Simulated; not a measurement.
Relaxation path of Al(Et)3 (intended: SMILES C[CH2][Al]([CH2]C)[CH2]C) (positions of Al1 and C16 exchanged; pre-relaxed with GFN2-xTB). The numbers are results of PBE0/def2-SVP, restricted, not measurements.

SMILES: CC[C](C)([AlH2])CC
```xyz
22

Al    -0.4828     1.3700     1.7732
C     -0.5405     0.7240    -0.9064
C     -0.3562    -0.0465    -2.2097
H     -0.4253     1.7971    -1.1087
H     -1.5753     0.5917    -0.5541
H     -0.5315    -1.1097    -2.0655
H      0.6501     0.0884    -2.5980
H     -1.0591     0.3126    -2.9592
C      0.3728    -1.1307     0.6146
C     -1.0112    -1.5864     1.0496
H      1.0693    -1.2911     1.4450
H      0.7202    -1.7462    -0.2200
H     -1.7049    -1.6259     0.2137
H     -1.4120    -0.8718     1.7890
H     -0.9778    -2.5692     1.5151
C      0.4170     0.3681     0.2508
C      1.8667     0.7218    -0.1173
H      0.0272     1.3566     3.2393
H     -1.7498     2.2119     1.4607
H      2.2580     0.0569    -0.8890
H      2.5115     0.6311     0.7572
H      1.9334     1.7469    -0.4801
```
Charge 0, spin multiplicity 1.

Energy above the end point at the optimiser's evaluations (trial steps that it rejected included):

| evaluation | kcal/mol |
|---|---|
| 1 | 4.26 |
| 2 | 0.98 |
| 4 | 0.11 |
| 5 | 0.07 |
| 6 | 0.01 |
| 8 | 0.00 |
| 9 | 0.00 |
| 11 | 0.00 |
| 12 | 0.00 |
| 13 | 0.00 |
| 15 | 0.00 |
| 16 | 0.00 |

Distances along the way (Å):

| evaluation | Al1–C2 | Al1–C9 | C16–H18 | C16–H19 |
|---|---|---|---|---|
| 1 | 2.76 | 2.89 | 3.17 | 3.09 |
| 4 | 2.87 | 2.81 | 3.12 | 3.14 |
| 7 | 2.90 | 2.79 | 3.09 | 3.15 |
| 10 | 2.91 | 2.80 | 3.09 | 3.15 |
| 13 | 2.90 | 2.81 | 3.09 | 3.15 |
| 16 | 2.90 | 2.81 | 3.09 | 3.15 |

Outcome: it keeps the bonding that the shown geometry already has, which is not the intended one, SMILES CC[C](C)([AlH2])CC; minimum (C1). The multiplicity was held at 1; other spin states were not compared, and one may lie lower. Another start of this set ends 15.1 kcal/mol lower at this level (the intended structure, SMILES C[CH2][Al]([CH2]C)[CH2]C; C1).
